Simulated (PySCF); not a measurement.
## Spin-rotation constants: Zn(NCS)2(PH3)2, C2H6N2P2S2Zn

Cartesian coordinates in Å; atom numbers follow the order of the lines, from 1:
```xyz
15

Zn    0.4213    0.0329    0.2955
N    -0.0013    0.1175    2.0536
C    -0.2875    0.1634    3.2022
S    -0.7079    0.2227    4.7070
N     1.9212    0.0295   -0.7176
C     2.9033    0.0462   -1.3800
S     4.1730    0.0626   -2.2926
P    -0.9198    1.9930   -0.7106
H    -0.4068    3.2309   -0.3884
H    -2.2254    2.2979   -0.3900
H    -1.0316    2.2388   -2.0625
P    -0.7669   -2.1278   -0.4607
H    -0.1552   -3.2763   -0.0059
H    -0.8756   -2.5407   -1.7716
H    -2.0408   -2.4908   -0.0785
```

Computed, not measured: GIAO BLYP/def2-SVP (def2-TZVP on Zn) magnetisability, rotational g tensor and spin-rotation constants, non-relativistic, gas phase (PySCF 2.14.0). Geometry: GFN2-xTB.

(1) Give the nuclear spin-rotation constants along the inertial axes (H = +C I·J) beside the isotropic shieldings.

Answers

(1) Rotational constants 0.7442, 0.2897, 0.2799 GHz. A star marks the isotopologue with that one atom substituted, in its own axes.
```csv
atom,isotope,Caa (kHz),Cbb (kHz),Ccc (kHz),mean (kHz),σ (ppm)
N2,14N,0.017,0.030,0.033,0.027,140.9
N5,14N,0.017,0.030,0.033,0.027,140.8
P8,31P,0.606,0.245,0.257,0.370,610.7
H9,1H,-0.093,-0.024,0.000,-0.039,29.5
H10,1H,-0.031,-0.018,-0.029,-0.026,29.7
H11,1H,-0.028,-0.019,-0.030,-0.026,29.7
P12,31P,0.606,0.246,0.257,0.370,610.6
H13,1H,-0.093,-0.025,0.001,-0.039,29.5
H14,1H,-0.030,-0.018,-0.030,-0.026,29.7
H15,1H,-0.029,-0.019,-0.030,-0.026,29.7
Zn1,67Zn*,0.206,0.147,0.149,0.168,1367.2
C3,13C*,0.050,0.117,0.128,0.098,57.3
S4,33S*,0.036,0.044,0.047,0.042,787.0
```
For the geometry as given, no vibrational averaging.

The PySCF run behind this (15 atoms in its input) needed 97 s on one thread of AMD EPYC 7R43, with a peak memory of 1.2 GiB. The host was shared with other jobs.
